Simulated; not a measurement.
Consider the ligand exchange at the Hf–N bond: `CC(C)[NH][Hf]([Cl])([Cl])[Cl]` + HI → `[Cl][Hf]([Cl])([Cl])[I]` + `CC(C)N`.

Gas-phase electronic energies from the program, PBE0-D4/def2-TZVP geometries. CBS: MP2 limit from def2 TZ/QZ plus the TZ coupled-cluster correction, frozen cores. Functionals use def2-TZVPP. HSE06 is defined as in plane-wave codes. Elements past krypton have def2 core potentials. For Hf, I outer-core shells are correlated without core-valence functions, which leaves a few kJ/mol of doubt a bond. One conformer a species, not always the lowest.

| level | ΔE (kcal/mol) | difference from CCSD(T)/CBS |
| --- | --- | --- |
| B97M-V | -14.1 | 1.0 |
| r2SCAN0-D4 | -15.9 | -0.8 |
| BHLYP-D4 | -15.4 | -0.3 |
| ωB97X-V | -13.4 | 1.7 |
| PBE | -16.0 | -0.9 |
| revPBE | -17.1 | -2.0 |
| PBE0 | -16.9 | -1.8 |
| r2SCANh | -16.1 | -1.0 |
| HSE06 | -17.0 | -1.9 |
| LC-ωPBE | -14.5 | 0.6 |
| MP2/def2-SVP | -10.2 | 4.9 |
| CCSD(T)/def2-TZVPP | -13.3 | 1.8 |
| HF/def2-QZVPP | -19.0 | -3.9 |
| MP2/def2-QZVPP | -16.5 | -1.4 |
| HF/CBS(def2) | -19.0 | -3.9 |
| CCSD/CBS(def2) | -15.1 | 0.0 |
| CCSD(T)/CBS | -15.1 | 0 |

Largest T1 diagnostic among the species: 0.013.

From BLYP to BHLYP (50 % exact exchange), in def2-TZVPP and without D4, ΔE moves by −1.2 kcal/mol. Leaving LDA and LC-ωPBE aside and taking each functional with its dispersion term where it has one, the values, not all of them listed here, spread over 4.1 kcal/mol, from PBE-QIDH to BLYP-D4. LDA lies +2.6 kcal/mol from PBE without D4.

CCSD(T)/CBS has its own doubt, a few kJ/mol and more with outer-core shells, so smaller differences from it don't rank the levels.

Wall-clock times of runs on species here (2 to 16 atoms): BLYP-D4/def2-TZVPP single point (4 runs), 0.3 to 10 s each on 2 to 5 threads, plus one NVIDIA H100 GPU for one of the runs; PBE0-D4/def2-TZVP vibrational analysis (4 runs), 3.6 s to 3.8 min each on 2 to 5 threads, plus one NVIDIA H100 GPU for one of the runs. They ran on various AMD EPYC and Arm Neoverse processors (where recorded). Some hosts and some GPUs were shared, and the program was a development build.
